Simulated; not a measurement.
Reactions of CH₄Cl₃NZr (`C[NH][Zr]([Cl])([Cl])[Cl]`).

Program: an electronic-structure code. Geometries: PBE0-D4/def2-TZVP. ΔE: electronic, gas phase. CBS: MP2 limit from def2 TZ/QZ plus the TZ coupled-cluster correction, frozen cores. This one scheme is used for every species. Functionals use def2-TZVPP. B3LYP here is the variant with VWN-RPA as its local correlation; programs differ in this. Elements past krypton have def2 core potentials. For Zr outer-core shells are correlated without core-valence functions, which leaves a few kJ/mol of doubt a bond. One conformer a species, not always the lowest.

```json
{"reaction": "`C[NH][Zr]([Cl])([Cl])[Cl]` + `[NH2][Al]([Cl])[Cl]` → `[NH2][Zr]([Cl])([Cl])[Cl]` + `C[NH][Al]([Cl])[Cl]`", "CCSD(T)/CBS(def2) (kJ/mol)": "12"}
{"reaction": "`C[NH][Zr]([Cl])([Cl])[Cl]` + H₂O → `[OH][Zr]([Cl])([Cl])[Cl]` + CH₃NH₂", "CCSD(T)/CBS(def2) (kJ/mol)": "-52"}
{"reaction": "`C[NH][Zr]([Cl])([Cl])[Cl]` + H–F → `[F][Zr]([Cl])([Cl])[Cl]` + CH₃NH₂", "CCSD(T)/CBS(def2) (kJ/mol)": "-84"}
{"reaction": "`C[NH][Zr]([Cl])([Cl])[Cl]` + CH₃OH → `C[NH][Zr]([Cl])([Cl])[O]C` + HCl", "CCSD(T)/CBS(def2) (kJ/mol)": "14"}
{"reaction": "`C[NH][Zr]([Cl])([Cl])[Cl]` + `[CH3][Al]([NH2])[OH]` → `[CH3][Zr]([Cl])([Cl])[Cl]` + `C[NH][Al]([NH2])[OH]`", "CCSD(T)/CBS(def2) (kJ/mol)": "?"}
```

Question: Fill in the missing values. (Best estimate.)

Answer: The calculation gave: `C[NH][Zr]([Cl])([Cl])[Cl]` + `[CH3][Al]([NH2])[OH]` → `[CH3][Zr]([Cl])([Cl])[Cl]` + `C[NH][Al]([NH2])[OH]`: +42.6 kJ/mol.

Largest T1 diagnostic: 0.016, for `[F][Zr]([Cl])([Cl])[Cl]`.

Wall times of runs on species here (2 to 14 atoms): PBE0-D4/def2-TZVPP single point (15 runs), 0.15 to 17 s each on 2 to 4 threads, plus one NVIDIA H100 GPU for 2 of the runs; PBE0-D4/def2-TZVP vibrational analysis (14 runs), 0.8 s to 5.7 min each on 2 to 4 threads, plus one NVIDIA H100 GPU for 2 of the runs. They ran on various Arm Neoverse and Intel Xeon processors (where recorded). Some hosts and some GPUs were shared with other jobs. The program was a development build.
